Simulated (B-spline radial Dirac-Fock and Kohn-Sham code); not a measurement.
**Ionisation of each subshell: Np³⁸⁺**

System: neptunium as Np³⁸⁺ in the configuration 1s2 2s2 2p6 3s2 3p6 3d10 4s2 4p6 4d10 4f9; nuclear rms radius 5.7436 fm (A = 237).

Method: Dirac-Fock ΔSCF + Breit + QED. Computed with a radial atomic solver. Correlation energy is missing from these numbers. Energies are counted from the vacuum level.

All terms are in eV, carry their sign (relaxation lowers the binding energy) and add up to the binding energy; ⟨r⟩ is the mean radius of the orbital in the initial state.

```
subshell  −ε (Koopmans)  relaxation    Gaunt  retardation      QED  binding energy  ⟨r⟩ (bohr)
      1s       120955.2      -82.93  -551.36        53.25  -266.22        120107.9       0.013
      2s        24009.0      -41.58   -68.15         5.35   -44.41         23860.2       0.056
   2p1/2        23185.6      -47.28  -114.53        10.93    -3.75         23031.0       0.045
   2p3/2        19139.4      -41.21   -72.56        17.32    -5.90         19037.1       0.055
      3s         7184.2      -16.72   -14.27         1.16   -10.57          7143.8       0.144
   3p1/2         6812.0      -18.13   -23.54         1.88    -1.25          6771.0       0.136
   3p3/2         5861.0      -15.33   -14.67         3.63    -1.65          5832.9       0.154
   3d3/2         5279.0      -18.47   -10.90         1.10     0.66          5251.4       0.133
   3d5/2         5088.3      -17.52    -7.88         1.20     0.19          5064.3       0.138
      4s         2815.3       -3.41    -4.06         0.38    -3.03          2805.2       0.307
   4p1/2         2645.2       -3.60    -6.46         0.55    -0.34          2635.3       0.304
   4p3/2         2374.5       -2.75    -3.91         1.04    -0.47          2368.4       0.335
   4d3/2         2103.3       -3.07    -2.62         0.29     0.17          2098.1       0.327
   4d5/2         2051.5       -2.80    -1.82         0.33     0.04          2047.3       0.336
      4f         1707.0       -3.42    -0.49         0.06     0.13          1703.2       0.317
```

For the deepest level, K (1s), the Breit terms make up -0.415 % of the binding energy, QED -0.222 % and orbital relaxation -0.069 %.

Spin-orbit splittings: 2p 3993.9 eV, 3p 938.0 eV, 3d 187.0 eV, 4p 266.9 eV, 4d 50.81 eV.

Going to the tabulated ground configuration of the next ion removes an electron from N6,7 (4f), computed at 1703.2 eV. NIST lists 1670 ± 80 eV as the ionisation energy of this species (theoretical), -33.23 eV from the computed value, within the stated uncertainty.
